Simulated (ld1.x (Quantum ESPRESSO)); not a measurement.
# Pseudopotential generation for copper (Cu): TM, PBE, fully relativistic.

ld1.x (Quantum ESPRESSO) 7.5 was run on this input:

```
&input
   title='Cu', zed=29., rel=2, dft='PBE', iswitch=3,
   config='[Ar] 3d9 4s2 4p0', rel_dist='average',
   nld=5, rlderiv=1.10, eminld=-11.0, emaxld=5.0, deld=0.04
 /
 &inputp
   pseudotype=2, tm=.true., lloc=0,
   nlcc=.true., new_core_ps=.true.,
   file_pseudopw='Cu.UPF', file_wfcaegen='ae.wfc', file_wfcncgen='nc.wfc', file_beta='beta', file_chi='chi'
 /
3
3P  2  1   6.00   0.00  0.70  0.70  0.0
3D  3  2   9.00   0.00  0.75  0.75  0.0
3S  1  0   2.00   0.00  1.00  1.00  0.0
 &test
   configts(1)='3s2 3p6 3d9 4s2 4p0'
 /
```

Command:

```bash
ld1.x < Cu.in > Cu.out
```

The program printed (shortened: banner, matrices, multipoles, cross overlaps and the repeated all-electron block are left out):

```
Program LD1 v.7.5
     --------------------------- All-electron run ----------------------------

     Cu
     dirac relativistic calculation

     atomic number is 29.00
     dft =PBE   lsd =0 sic =0 latt =0  beta=0.20 tr2=1.0E-14
     Exchange-correlation= PBE
                           (   1   4   3   4   0   0   0)
     mesh =1199 r(mesh) = 100.25372 a.u. xmin = -7.00 dx = 0.01250
     1 Ry =  13.60569312 eV, c = 137.03599908

     n l j   nl                  e(Ry)          e(Ha)          e(eV)
     Spin orbit split results
     1 0 0.5 1S 1( 2.00)      -650.7651      -325.3826     -8854.1104
     2 0 0.5 2S 1( 2.00)       -78.4885       -39.2443     -1067.8906
     2 1 0.5 2P 1( 2.00)       -68.8029       -34.4015      -936.1117
     2 1 1.5 2P 1( 4.00)       -67.2970       -33.6485      -915.6221
     3 0 0.5 3S 1( 2.00)        -8.8172        -4.4086      -119.9640
     3 1 0.5 3P 1( 2.00)        -5.8095        -2.9047       -79.0416
     3 1 1.5 3P 1( 4.00)        -5.6176        -2.8088       -76.4312
     3 2 1.5 3D 1( 3.60)        -0.7125        -0.3563        -9.6946
     3 2 2.5 3D 1( 5.40)        -0.6910        -0.3455        -9.4009
     4 0 0.5 4S 1( 2.00)        -0.4271        -0.2136        -5.8115
     4 1 0.5 4P 1( 0.00)        -0.0888        -0.0444        -1.2088
     4 1 1.5 4P 1( 0.00)        -0.0848        -0.0424        -1.1535
     Averaged results
     1 0     1S 1( 2.00)      -650.7651      -325.3826     -8854.1104
     2 0     2S 1( 2.00)       -78.4885       -39.2443     -1067.8906
     2 1     2P 1( 6.00)       -67.7990       -33.8995      -922.4520
     3 0     3S 1( 2.00)        -8.8172        -4.4086      -119.9640
     3 1     3P 1( 6.00)        -5.6815        -2.8408       -77.3013
     3 2     3D 1( 9.00)        -0.6996        -0.3498        -9.5184
     4 0     4S 1( 2.00)        -0.4271        -0.2136        -5.8115
     4 1     4P 1( 0.00)        -0.0861        -0.0431        -1.1719

     final scf error:  9.2E-15 reached in  34 iterations

     Etot =   -3309.662052 Ry,   -1654.831026 Ha,  -45030.246223 eV

     Ekin =    3367.115121 Ry,    1683.557560 Ha,   45811.935045 eV
     Encl =   -7967.864437 Ry,   -3983.932218 Ha, -108408.318373 eV
     Eh   =    1425.787392 Ry,     712.893696 Ha,   19398.825714 eV
     Exc  =    -134.700128 Ry,     -67.350064 Ha,   -1832.688608 eV

     normalization and overlap integrals

     s(1S/1S) =  1.000000  <r> =   0.0521  <r2> =    0.0037  r(max) =   0.0341
     s(2S/2S) =  1.000000  <r> =   0.2350  <r2> =    0.0652  r(max) =   0.1960
     s(2P/2P) =  1.000000  <r> =   0.2042  <r2> =    0.0512  r(max) =   0.1565
     s(2P/2P) =  1.000000  <r> =   0.2075  <r2> =    0.0528  r(max) =   0.1585
     s(3S/3S) =  1.000000  <r> =   0.7091  <r2> =    0.5813  r(max) =   0.6112
     s(3P/3P) =  1.000000  <r> =   0.7373  <r2> =    0.6426  r(max) =   0.6112
     s(3P/3P) =  1.000000  <r> =   0.7478  <r2> =    0.6610  r(max) =   0.6189
     s(3D/3D) =  1.000000  <r> =   0.9534  <r2> =    1.2353  r(max) =   0.5961
     s(3D/3D) =  1.000000  <r> =   0.9616  <r2> =    1.2591  r(max) =   0.5961
     s(4S/4S) =  1.000000  <r> =   2.7282  <r2> =    8.7404  r(max) =   2.1602
     s(4P/4P) =  1.000000  <r> =   4.3068  <r2> =   22.7833  r(max) =   3.1040
     s(4P/4P) =  1.000000  <r> =   4.3852  <r2> =   23.6185  r(max) =   3.1431

     ------------------------ End of All-electron run ------------------------

     --------------------- Generating NC pseudopotential ---------------------

      Generating local pot.: lloc=0, matching radius rcloc =   1.0000

      Computing core charge for nlcc:

       r > 0.33 : true rho core
      Core charge pseudized with two Bessel functions
      Integrated core pseudo-charge :   9.51

     Fully relativistic calculation: |psi|^2

     Wfc 3P LC norm =  0.99958831 SC norm =  0.00040970 missing  0.00000200

     Wfc 3P LC norm =  0.99959741 SC norm =  0.00038922 missing  0.00001337

     Wfc 3D LC norm =  0.99973287 SC norm =  0.00026657 missing  0.00000056

     Wfc 3D LC norm =  0.99973581 SC norm =  0.00023782 missing  0.00002637

      Wfc   3P  rcut= 0.693  Using Troullier-Martins method

      Wfc   3P  rcut= 0.693  Using Troullier-Martins method

      Wfc   3D  rcut= 0.747  Using Troullier-Martins method

      Wfc   3D  rcut= 0.747  Using Troullier-Martins method

     ------------------- End of pseudopotential generation -------------------

     Computing logarithmic derivative in   1.10680
     Computing logarithmic derivative in   1.10680
     Computing the partial wave expansion
       no projector for channel:   0
     R is outside the sphere for l=    1 j= 0.50
     R is outside the sphere for l=    1 j= 1.50
     R is outside the sphere for l=    2 j= 1.50
     R is outside the sphere for l=    2 j= 2.50

     ---------------------- Testing the pseudopotential ----------------------

     Cu
     dirac relativistic calculation

     atomic number is 29.00   valence charge is 19.00
     dft =PBE   lsd =0 sic =0 latt =0  beta=0.20 tr2=1.0E-14
     mesh =1199 r(mesh) = 100.25372 xmin = -7.00 dx = 0.01250

     n l  j  nl             e AE (Ry)       e PS (Ry)    De AE-PS (Ry)
     1 0 0.5 3S   1( 2.00)       -8.81719       -8.81721        0.00002
     2 1 0.5 3P   1( 2.00)       -5.80945       -5.80929       -0.00016
     2 1 1.5 3P   1( 4.00)       -5.61759       -5.61802        0.00044
     3 2 1.5 3D   1( 3.60)       -0.71254       -0.71212       -0.00043
     3 2 2.5 3D   1( 5.40)       -0.69095       -0.69109        0.00014
     2 0 0.5 4S   1( 2.00)       -0.42713       -0.46278        0.03565  !
     3 1 0.5 4P   1( 0.00)       -0.08885       -0.09226        0.00341
     3 1 1.5 4P   1( 0.00)       -0.08478       -0.08794        0.00316

     eps = 3.7E-15  iter = 23

     Etot =   -3309.662052 Ry,   -1654.831026 Ha,  -45030.246223 eV
     Etotps =  -442.244847 Ry,    -221.122424 Ha,   -6017.047677 eV

     Ekin =     241.473438 Ry,     120.736719 Ha,    3285.413493 eV
     Encl =    -839.803980 Ry,    -419.901990 Ha,  -11426.115240 eV
     Ehrt =     347.574080 Ry,     173.787040 Ha,    4728.986275 eV
     Ecxc =     -87.326576 Ry,     -43.663288 Ha,   -1188.138600 eV
     (Ecc =     -45.909139 Ry,     -22.954570 Ha,    -624.625661 eV)
     Epseu=    -104.161809 Ry,     -52.080904 Ha,   -1417.193606 eV

     ---------------------- End of pseudopotential test ----------------------
```

A Bessel basis up to 400 Ry misses an occupied level by 0.03 Ry, so cutoffs and ghosts were not judged. The potential misses its own reference levels by up to 0.5 eV. ld1.x takes every shell without a wave as core, so the model core holds the 4s electrons as well and exchange and correlation see them twice. This cancels in the reference configuration, but the file is broken for other ones, and its errors say nothing about a proper core correction.

Generation and configuration tests took about 2.1 s on one core of a shared server CPU.

Transferability test of the new file with ld1.x, input:

```
&input
   title='Cu', zed=29., rel=2, dft='PBE', iswitch=2,
   config='[Ar] 3d9 4s2 4p0', rel_dist='average'
 /
 &test
   file_pseudo='Cu.UPF', nconf=8,
   configts(1)='3s2 3p6 3d9 4s2 4p0',
   configts(2)='3s2 3p6 3d10 4s1 4p0',
   configts(3)='3s2 3p6 3d10 4s0 4p0',
   configts(4)='3s2 3p6 3d9 4s0 4p0',
   configts(5)='3s2 3p6 3d9 4s1 4p0',
   configts(6)='3s2 3p6 3d10 4s0 4p1',
   configts(7)='3s1 3p6 3d10 4s1 4p0',
   configts(8)='3s2 3p6 3d8 4s0 4p0'
 /
```

```bash
ld1.x < Cu.test.in > Cu.test.out
```

Pseudopotential blocks of its output, shortened (energy terms left out):

```
     ---------------------- Testing the pseudopotential ----------------------

     n l  j  nl             e AE (Ry)       e PS (Ry)    De AE-PS (Ry)
     1 0 0.5 3S   1( 2.00)       -8.81719       -8.81721        0.00002
     2 1 0.5 3P   1( 2.00)       -5.80945       -5.80929       -0.00016
     2 1 1.5 3P   1( 4.00)       -5.61759       -5.61802        0.00044
     3 2 1.5 3D   1( 3.60)       -0.71254       -0.71212       -0.00043
     3 2 2.5 3D   1( 5.40)       -0.69095       -0.69109        0.00014
     2 0 0.5 4S   1( 2.00)       -0.42713       -0.46278        0.03565  !
     3 1 0.5 4P   1( 0.00)       -0.08885       -0.09226        0.00341
     3 1 1.5 4P   1( 0.00)       -0.08478       -0.08794        0.00316

     eps = 7.8E-15  iter = 22

     Etot =   -3309.662052 Ry,   -1654.831026 Ha,  -45030.246223 eV
     Etotps =  -442.244851 Ry,    -221.122426 Ha,   -6017.047732 eV

     ---------------------- End of pseudopotential test ----------------------

          ---------------------- Testing the pseudopotential ----------------------

     n l  j  nl             e AE (Ry)       e PS (Ry)    De AE-PS (Ry)
     1 0 0.5 3S   1( 2.00)       -8.42828       -8.45082        0.02255  !
     2 1 0.5 3P   1( 2.00)       -5.42864       -5.45021        0.02158  !
     2 1 1.5 3P   1( 4.00)       -5.23897       -5.26101        0.02204  !
     3 2 1.5 3D   1( 4.00)       -0.38235       -0.40326        0.02091  !
     3 2 2.5 3D   1( 6.00)       -0.36251       -0.38387        0.02136  !
     2 0 0.5 4S   1( 1.00)       -0.33881       -0.38055        0.04174  !
     3 1 0.5 4P   1( 0.00)       -0.05300       -0.06252        0.00952  !
     3 1 1.5 4P   1( 0.00)       -0.05044       -0.05956        0.00912  !

     eps = 6.8E-15  iter = 22

     Etot =   -3309.806908 Ry,   -1654.903454 Ha,  -45032.217090 eV
     Etotps =  -442.362488 Ry,    -221.181244 Ha,   -6018.648263 eV
     dEtot_ae =      -0.144856 Ry
     dEtot_ps =      -0.117637 Ry,   Delta E=      -0.027219 Ry

     ---------------------- End of pseudopotential test ----------------------

          ---------------------- Testing the pseudopotential ----------------------

     n l  j  nl             e AE (Ry)       e PS (Ry)    De AE-PS (Ry)
     1 0 0.5 3S   1( 2.00)       -9.06162       -9.12615        0.06453  !
     2 1 0.5 3P   1( 2.00)       -6.06391       -6.12693        0.06303  !
     2 1 1.5 3P   1( 4.00)       -5.87488       -5.93823        0.06335  !
     3 2 1.5 3D   1( 4.00)       -1.01595       -1.07787        0.06192  !
     3 2 2.5 3D   1( 6.00)       -0.99589       -1.05822        0.06234  !
     2 0 0.5 4S   1( 0.00)       -0.87403       -0.96517        0.09114  !
     3 1 0.5 4P   1( 0.00)       -0.48588       -0.54380        0.05792  !
     3 1 1.5 4P   1( 0.00)       -0.47925       -0.53679        0.05754  !

     eps = 4.0E-15  iter = 15

     Etot =   -3309.207997 Ry,   -1654.603998 Ha,  -45024.068481 eV
     Etotps =  -441.697553 Ry,    -220.848776 Ha,   -6009.601354 eV
     dEtot_ae =       0.454056 Ry
     dEtot_ps =       0.547299 Ry,   Delta E=      -0.093243 Ry

     ---------------------- End of pseudopotential test ----------------------

          ---------------------- Testing the pseudopotential ----------------------

     n l  j  nl             e AE (Ry)       e PS (Ry)    De AE-PS (Ry)
     1 0 0.5 3S   1( 2.00)      -10.30828      -10.38608        0.07780  !
     2 1 0.5 3P   1( 2.00)       -7.30182       -7.37804        0.07622  !
     2 1 1.5 3P   1( 4.00)       -7.11059       -7.18712        0.07653  !
     3 2 1.5 3D   1( 3.60)       -2.19072       -2.26621        0.07549  !
     3 2 2.5 3D   1( 5.40)       -2.16867       -2.24464        0.07597  !
     2 0 0.5 4S   1( 0.00)       -1.64228       -1.77382        0.13154  !
     3 1 0.5 4P   1( 0.00)       -1.13644       -1.22646        0.09002  !
     3 1 1.5 4P   1( 0.00)       -1.12402       -1.21381        0.08979  !

     eps = 1.9E-15  iter = 12

     Etot =   -3307.640043 Ry,   -1653.820021 Ha,  -45002.735383 eV
     Etotps =  -440.059660 Ry,    -220.029830 Ha,   -5987.316687 eV
     dEtot_ae =       2.022009 Ry
     dEtot_ps =       2.185191 Ry,   Delta E=      -0.163182 Ry

     ---------------------- End of pseudopotential test ----------------------

          ---------------------- Testing the pseudopotential ----------------------

     n l  j  nl             e AE (Ry)       e PS (Ry)    De AE-PS (Ry)
     1 0 0.5 3S   1( 2.00)       -9.50735       -9.54517        0.03782  !
     2 1 0.5 3P   1( 2.00)       -6.50044       -6.53754        0.03711  !
     2 1 1.5 3P   1( 4.00)       -6.30890       -6.34650        0.03759  !
     3 2 1.5 3D   1( 3.60)       -1.39893       -1.43527        0.03634  !
     3 2 2.5 3D   1( 5.40)       -1.37715       -1.41402        0.03687  !
     2 0 0.5 4S   1( 1.00)       -0.99911       -1.07988        0.08077  !
     3 1 0.5 4P   1( 0.00)       -0.57037       -0.61105        0.04068  !
     3 1 1.5 4P   1( 0.00)       -0.56215       -0.60235        0.04020  !

     eps = 1.3E-15  iter = 19

     Etot =   -3308.955862 Ry,   -1654.477931 Ha,  -45020.638022 eV
     Etotps =  -441.481129 Ry,    -220.740565 Ha,   -6006.656763 eV
     dEtot_ae =       0.706190 Ry
     dEtot_ps =       0.763722 Ry,   Delta E=      -0.057532 Ry

     ---------------------- End of pseudopotential test ----------------------

          ---------------------- Testing the pseudopotential ----------------------

     n l  j  nl             e AE (Ry)       e PS (Ry)    De AE-PS (Ry)
     1 0 0.5 3S   1( 2.00)       -8.58454       -8.61183        0.02729  !
     2 1 0.5 3P   1( 2.00)       -5.58590       -5.61176        0.02586  !
     2 1 1.5 3P   1( 4.00)       -5.39660       -5.42282        0.02623  !
     3 2 1.5 3D   1( 4.00)       -0.53775       -0.56259        0.02484  !
     3 2 2.5 3D   1( 6.00)       -0.51778       -0.54304        0.02526  !
     2 0 0.5 4S   1( 0.00)       -0.44608       -0.49268        0.04660  !
     3 1 0.5 4P   1( 0.33)       -0.12844       -0.13532        0.00688  !
     3 1 1.5 4P   1( 0.67)       -0.12487       -0.13109        0.00621  !

     eps = 4.8E-15  iter = 20

     Etot =   -3309.502894 Ry,   -1654.751447 Ha,  -45028.080769 eV
     Etotps =  -442.021720 Ry,    -221.010860 Ha,   -6014.011872 eV
     dEtot_ae =       0.159158 Ry
     dEtot_ps =       0.223132 Ry,   Delta E=      -0.063974 Ry

     ---------------------- End of pseudopotential test ----------------------

          ---------------------- Testing the pseudopotential ----------------------

     n l  j  nl             e AE (Ry)       e PS (Ry)    De AE-PS (Ry)
     1 0 0.5 3S   1( 1.00)       -9.60049       -9.63504        0.03455  !
     2 1 0.5 3P   1( 2.00)       -6.59239       -6.62207        0.02968  !
     2 1 1.5 3P   1( 4.00)       -6.39975       -6.42981        0.03005  !
     3 2 1.5 3D   1( 4.00)       -1.47038       -1.50646        0.03608  !
     3 2 2.5 3D   1( 6.00)       -1.44814       -1.48469        0.03654  !
     2 0 0.5 4S   1( 1.00)       -1.00529       -1.08709        0.08180  !
     3 1 0.5 4P   1( 0.00)       -0.57245       -0.61287        0.04042  !
     3 1 1.5 4P   1( 0.00)       -0.56411       -0.60406        0.03995  !

     eps = 9.8E-15  iter = 16

     Etot =   -3300.823192 Ry,   -1650.411596 Ha,  -44909.987408 eV
     Etotps =  -433.348788 Ry,    -216.674394 Ha,   -5896.010622 eV
     dEtot_ae =       8.838860 Ry
     dEtot_ps =       8.896064 Ry,   Delta E=      -0.057204 Ry

     ---------------------- End of pseudopotential test ----------------------

          ---------------------- Testing the pseudopotential ----------------------

     n l  j  nl             e AE (Ry)       e PS (Ry)    De AE-PS (Ry)
     1 0 0.5 3S   1( 2.00)      -11.80769      -11.89128        0.08359  !
     2 1 0.5 3P   1( 2.00)       -8.78782       -8.86870        0.08087  !
     2 1 1.5 3P   1( 4.00)       -8.59274       -8.67397        0.08124  !
     3 2 1.5 3D   1( 3.20)       -3.60917       -3.68949        0.08032  !
     3 2 2.5 3D   1( 4.80)       -3.58500       -3.66587        0.08088  !
     2 0 0.5 4S   1( 0.00)       -2.53746       -2.71134        0.17388  !
     3 1 0.5 4P   1( 0.00)       -1.92780       -2.04493        0.11712  !
     3 1 1.5 4P   1( 0.00)       -1.90908       -2.02615        0.11707  !

     eps = 8.8E-15  iter = 12

     Etot =   -3304.772160 Ry,   -1652.386080 Ha,  -44963.715854 eV
     Etotps =  -437.112997 Ry,    -218.556499 Ha,   -5947.225303 eV
     dEtot_ae =       4.889892 Ry
     dEtot_ps =       5.131854 Ry,   Delta E=      -0.241962 Ry

     ---------------------- End of pseudopotential test ----------------------
```
